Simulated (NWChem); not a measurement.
BH4SCl; SMILES of its parts BCl.S

```xyz
7

B      0.9567     0.1633     0.0000
H      1.5778     0.0106    -1.0309
H      1.5778     0.0106     1.0309
Cl    -0.2108     1.5643     0.0000
S     -0.1427    -1.5547     0.0000
H     -1.0366    -1.2781     0.9786
H     -1.0366    -1.2781    -0.9786
```
Atoms are numbered in this order, from 1.

Program: NWChem. Medium grid unless said otherwise, to which SCAN and Minnesota functionals are sensitive. Geometry: optimised at PBE0/def2-SVP. Total energies of different functionals are on different scales.

```tsv
level	energy (Ha)	highest occupied level (eV)	orbital gap (eV)	dipole (D)
B3LYP/def2-SVP	-885.4131	-7.14	6.68	4.38
PBE/def2-SVP	-884.9628	-6.04	4.82	4.31
BLYP/def2-SVP	-885.3352	-5.84	4.76	4.27
N12/def2-SVP	-885.3398	-5.90	4.77	4.32
M06/def2-SVP	-885.3268	-7.36	6.97	4.33
LC-wPBE (HJS exchange hole, range parameter 0.4 per bohr)/def2-SVP	-885.0751	-10.26	12.40	4.57
B3PW91/def2-SVP	-885.3013	-7.23	6.77	4.41
KT2/def2-SVP	-892.3774	-6.14	4.92	4.26
LC-BLYP (range parameter 0.33 per bohr)/def2-SVP	-884.7932	-9.61	11.57	4.50
MN15/def2-SVP	-885.0667	-8.12	8.60	4.48
```
